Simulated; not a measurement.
A structure relaxed at r2SCAN-D4/def2-SVP, charge 0, singlet:

Cartesian coordinates in Å:
```
Al -0.126 0.238 1.514
Cl -1.945 -0.717 1.904
Cl 0.930 1.151 3.059
O 0.512 0.287 -0.037
C 0.213 -0.151 -1.333
H 1.023 -0.799 -1.710
H 0.127 0.712 -2.016
H -0.734 -0.721 -1.380
```

Question: Give its formula, name or SMILES and point group.

Answer: AlCl2(OMe) (CH₃AlCl₂O). Point group Cs (tolerance 0.1 Å).

Question: Summarise the bond lengths by kind (pairs closer than 1.2 times the sum of covalent radii, bridged metal pairs left out).

Answer: 2 × Al–Cl 2.08 to 2.09 Å; 1 × C–O 1.40 Å; 1 × Al–O 1.68 Å; 3 × C–H 1.10 to 1.11 Å.

Run time: the r2SCAN-D4/def2-SVP relaxation behind this (8 atoms in its input) needed 38 s of wall time on 4 threads of Arm Neoverse V2. The host was shared, so the time is rough. The program was a development build.
